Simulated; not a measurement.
The gradient vanishes at this geometry of CH5Si2 (charge -1) (point group C1).

```xyz
8

C      0.4438    -0.8284    -0.0829
Si    -0.9025     0.4913    -0.0999
Si     1.2981     0.8513    -0.7589
H      0.3622    -1.6118    -0.8373
H      0.7556    -1.2331     0.8799
H     -1.4842     0.7637     1.2494
H     -2.0593     0.1755    -0.9958
H      1.5863     1.3916     0.6454
```
Charge -1, spin multiplicity 1.

Q: A frequency calculation with frozen-core MP2/def2-TZVPD, restricted as run follows. What does it show?

A: Minimum. Vibrational wavenumbers (cm⁻¹): 334, 380, 462, 484, 573, 620, 663, 725, 794, 831, 909, 958 (the lowest ones).
